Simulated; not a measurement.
C2H6FInO (`C[O][InH][CH2]F`). Charge 0, multiplicity 1. In takes the def2 core potential.

```xyz
11

C    -1.029   -1.556    0.660
O    -1.570   -0.300    0.356
In   -0.584    1.282   -0.316
C     1.563    1.023   -0.592
F     2.036   -0.083    0.099
H     0.031   -1.659    0.399
H    -1.582   -2.339    0.125
H    -1.126   -1.763    1.734
H    -1.641    2.600   -0.576
H     1.797    0.890   -1.653
H     2.105    1.904   -0.237
```

Task: What are the harmonic wavenumbers in cm⁻¹ at PBE0-D4/def2-TZVP (finite differences of forces, unscaled)? (An estimate is asked.)

Result: Computed: 20, 46, 95, 115, 179, 254, 371, 469, 504, 527, 670, 1049, 1129, 1175, 1198, 1252, 1261, 1464, 1478, 1492, 1500, 1856, 2990, 3043, 3044, 3057, 3101.

Task: Is this a minimum?

Result: Yes, all 27 modes are real.

Task: Give the ideal-gas thermochemistry at 298.15 K and 1 bar (rigid rotor, harmonic oscillator; point group C1, symmetry number 1).

Result: Zero-point energy 199.4 kJ/mol; H(298) − E = 223.9 kJ/mol; entropy 400.1 J/(mol·K), of which translation 173.6, rotation 116.9, vibration 109.6; G(298) − E = 104.6 kJ/mol. Modes under 100 cm⁻¹ are hindered rotations or soft bends, so the harmonic entropy is rough.

Wall times of runs on this molecule (11 atoms): PBE0-D4/def2-TZVP relaxation, 24 s; PBE0-D4/def2-TZVP vibrational analysis, 2.3 min. They ran on 4 threads of Intel Xeon Platinum 8581C. The hosts were shared with other jobs. The program was a development build.
